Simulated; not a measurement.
Reactions of `[CH3][Ge]([NH2])([F])[F]`.

Program: an electronic-structure code. Geometries: PBE0-D4/def2-TZVP. ΔE: electronic, gas phase. CCSD(T)/CBS is the MP2 limit (def2-TZVPP, def2-QZVPP) plus CCSD(T) − MP2 in def2-TZVPP, frozen cores. This one scheme is used for every species, atoms too. DFT in def2-TZVPP. No spin–orbit coupling; open shells (•) take unrestricted orbitals. Spin–orbit coupling would lower the free atoms: a little for C, F; clearly for Ge. Bonds to Ge, Ti are less sure, by a few kJ/mol each and by 10 to 20 or more in all where they break to atoms, as the def2 sets lack core-valence functions. Scalar relativity is left out up to krypton. One conformer a species, not always the lowest. Close contacts that the SMILES don't draw, and that count in the energies: N···B 1.97 Å in `B/C=N\BF`.

| reaction | PBE-D4 (eV) | MP2/CBS(def2) (eV) | B2PLYP (eV) | CCSD(T)/CBS(def2) (eV) |
| --- | --- | --- | --- | --- |
| `[CH3][Ge]([NH2])([F])[F]` + `CCCC` → `[CH3][GeH]([F])[F]` + `CCCCN` | 1.01 | 1.15 | 1.11 | 1.10 |
| `[CH3][Ge]([NH2])([F])[F]` + `[F][GeH2][Cl]` → `[NH2][Ge]([F])([F])[F]` + `[CH3][GeH2][Cl]` | 0.13 | 0.08 | 0.10 | 0.09 |
| `[CH3][Ge]([NH2])([F])[F]` + `[AlH2][CH2][CH2][GeH3]` → `[CH3][Ge]([F])([F])[AlH2]` + `NC[CH2][GeH3]` | 0.50 | 0.76 | 0.64 | 0.67 |
| `[CH3][Ge]([NH2])([F])[F]` + H₂ → `[CH3][GeH]([NH2])[F]` + H–F | 0.61 | 0.62 | 0.66 | 0.59 |
| `[CH3][Ge]([NH2])([F])[F]` + `C[O][Ti]([F])([SH])[Cl]` → `C[O][Ge]([CH3])([NH2])[F]` + `[F][Ti]([F])([SH])[Cl]` | 0.18 | 0.32 | 0.28 | 0.27 |
| `[CH3][Ge]([NH2])([F])[F]` + `C=C(O)S` → `[CH3][Ge]([NH2])([OH])[F]` + `C=C(F)S` | 0.57 | 0.59 | 0.56 | 0.55 |
| `[CH3][Ge]([NH2])([F])[F]` → `N[C](F)(F)[GeH3]` | 3.49 | 4.15 | 3.89 | 3.91 |
| `[CH3][Ge]([NH2])([F])[F]` + `BC=NB` → `[CH3][GeH]([NH2])[F]` + `B/C=N\BF` | -0.31 | -0.37 | -0.26 | -0.30 |
| `[CH3][Ge]([NH2])([F])[F]` + CH₃OH → `C[O][Ge]([CH3])([NH2])[F]` + H–F | 0.35 | 0.24 | 0.38 | 0.28 |
| `[CH3][Ge]([NH2])([F])[F]` → C• + 2 F• + Ge• + 5 H• + N• | 38.58 | 38.94 | 37.59 | 38.13 |

Largest T1 diagnostic: 0.025, for `[F][Ti]([F])([SH])[Cl]`, so its coupled-cluster energy is less sure.

Wall-clock times of runs on species here (2 to 16 atoms): CCSD(T)/def2-QZVPP single point (3 runs), 0.15 to 87 s each on 2 threads; PBE0-D4/def2-TZVPP single point (23 runs), 0.05 to 5.5 s each on 2 to 4 threads, plus one NVIDIA H100 GPU for 2 of the runs; PBE0-D4/def2-TZVP relaxation (23 runs), 0.15 to 60 s each on 2 to 4 threads, plus one NVIDIA H100 GPU for 2 of the runs; PBE0-D4/def2-TZVP vibrational analysis (16 runs), 0.15 s to 3.1 min each on 2 to 4 threads. They ran on various AMD EPYC, Arm Neoverse and Intel Xeon processors (where recorded). Some hosts and some GPUs were shared, so the times are rough. The program was a development build.
